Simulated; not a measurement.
An input meant for CHAgOS⁺, that is Ag(CO)(SH) with one electron fewer (charge 1, doublet; scaled by 1.12).

```yaml
crystal:
  periodic: [false, false, false]
  atoms:
    - {symbol: Ag, position_ang: [0.563999, 0.250388, -0.170659]}
    - {symbol: C, position_ang: [0.271120, 0.208121, 4.836339]}
    - {symbol: O, position_ang: [0.075346, 0.169400, 7.599545]}
    - {symbol: S, position_ang: [1.033609, 0.359929, -5.856205]}
    - {symbol: H, position_ang: [-1.944074, -0.987837, -6.408995]}
basis:
  gaussian: {orbitals: def2-mTZVP}
total_charge: 1
magnetization: {spin_polarized: true, initial_magnetization: 1}
hamiltonian: {xc: {name: SVWN5}}
scf: {omitted_lower_state_checks: [starts]}
output: {forces: true}
```

```sh
$ dft run in.yaml --threads 4 --pin off --events-out ev --progress --plain --max-ram 3916MiB
```

It prints (some lines left out):

```
Functional definition: SVWN5
959 factors; their error is unknown
mean field evaluation 1: about -17778.1320 eV, gradient 9.4e1 eV
mean field evaluation 2: about -17215.5214 eV, gradient 1.7e2 eV
mean field evaluation 4: about -17441.3456 eV, gradient 1.5e2 eV
mean field evaluation 8: about -17838.9229 eV, gradient 7.0e0 eV
mean field evaluation 16: about -17841.6757 eV, gradient 9.4e-1 eV
mean field evaluation 32: about -17841.6805 eV, gradient 2.6e-3 eV
mean field -17841.68048748 eV, -655.6696643896 hartree, gradient 6.1e-10 eV, S^2 3.646043; 0 other end points of the search recorded, 0 dependent functions left out
reference -17841.68054906 eV, -655.6696666525 hartree; 25, 24 occupied and 76, 77 virtual orbitals, 959 factors
Total energy: -17841.68054906 eV, -655.6696666525 hartree
Atom 0 at     0.563999     0.250388    -0.170659 Å, force     0.001991     0.000436    -0.025200 eV/Å
Atom 1 at     0.271120     0.208121     4.836339 Å, force    -0.103226    -0.015927     1.707414 eV/Å
Atom 2 at     0.075346     0.169400     7.599545 Å, force     0.107813     0.018535    -1.677244 eV/Å
Atom 3 at     1.033609     0.359929    -5.856205 Å, force    -0.327168    -0.147904    -0.050687 eV/Å
Atom 4 at    -1.944074    -0.987837    -6.408995 Å, force     0.320590     0.144860     0.045717 eV/Å
Dipole moment:    -0.204093    -0.109261    -0.984789 e Å
Checks for a lower state left out: starts
```

In this input the geometry is stretched to more than twice its size. The calculation finished and met its thresholds. The result belongs to that input, not to the species as meant.

In the def2 sets Ag takes a core potential; there is no spin–orbit coupling. The charge 1 doublet is spin-contaminated (final ⟨S²⟩ up to 3.65, 0.75 for a pure state).

Run time: the run behind this (5 atoms in its input) took 4.5 s (wall time) on 4 threads of Arm Neoverse V2. The host was shared, so the time is rough. The program was a development build.
